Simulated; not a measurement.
Reaction (formal exchange of groups at a B–Te bond): `NB(O)[TeH]` + `N#CC=C=O` → `N#CB(N)O` + `O=C=C[TeH]`

Gas-phase electronic energies from the program, PBE0-D4/def2-TZVP geometries. CBS: MP2 limit from def2 TZ/QZ plus the TZ coupled-cluster correction, frozen cores. DFT in def2-TZVPP. B3LYP here is the variant with VWN-RPA as its local correlation; programs differ in this. def2 core potentials past Kr. For Te outer-core shells are correlated without core-valence functions, which leaves a few kJ/mol of doubt a bond. One conformer a species, not always the lowest.

```
           level  ΔE (kJ/mol)
         BLYP-D4        -18.7
        B3LYP-D4        -17.3
    CAM-B3LYP-D4        -17.9
         ωB97M-V        -19.8
        PBE-QIDH        -13.1
     HF/def2-SVP         -9.0
CCSD(T)/def2-SVP         -8.5
  CCSD/CBS(def2)        -19.0
```

(1) What does CCSD(T)/CBS give? (An estimate is asked.)

(2) What do rigid-rotor, harmonic-oscillator terms from PBE0-D4/def2-TZVP frequencies (298.15 K, 1 bar) make of the CCSD(T)/CBS value? (An estimate is asked.)

Largest T1 diagnostic among the species: 0.017.

Results:

(1) The calculation gave: -19.3 kJ/mol. The listed levels differ from it by 0.6, 2.0, 1.4, -0.5, 6.2, 10.3, 10.8, 0.3 kJ/mol.

(2) The program gave: ΔZPE = +0.9 kJ/mol, ΔH = -18.8 kJ/mol, ΔS = -1 J/(mol·K), ΔG = -18.6 kJ/mol.

At CCSD(T), def2-SVP lies +10.7 kJ/mol from the extrapolated value and def2-TZVPP −0.9 kJ/mol. Leaving LDA and LC-ωPBE aside and taking each functional with its dispersion term where it has one, the values spread over 9.3 kJ/mol, from ωB97M-V to PBE0-D4. LDA lies +7.0 kJ/mol from PBE without D4.

CCSD(T)/CBS has its own doubt, a few kJ/mol and more with outer-core shells, so smaller differences from it don't rank the levels.

Wall times of runs on species here (6 to 8 atoms): BLYP-D4/def2-TZVPP single point (4 runs), 0.9 to 2.1 s each; PBE0-D4/def2-TZVPP single point (4 runs), 1 to 2.8 s each; B3LYP-D4/def2-TZVPP single point (4 runs), 1.3 to 4.2 s each; B97M-V/def2-TZVPP single point (4 runs), 3 to 7.5 s each; PBE0-D4/def2-TZVP relaxation (4 runs), 11 to 28 s each; PBE0-D4/def2-TZVP vibrational analysis (4 runs), 32 s to 1.7 min each. They ran on 2 to 4 threads of various AMD EPYC and Arm Neoverse processors. The hosts were shared, so the times are rough. The program was a development build.
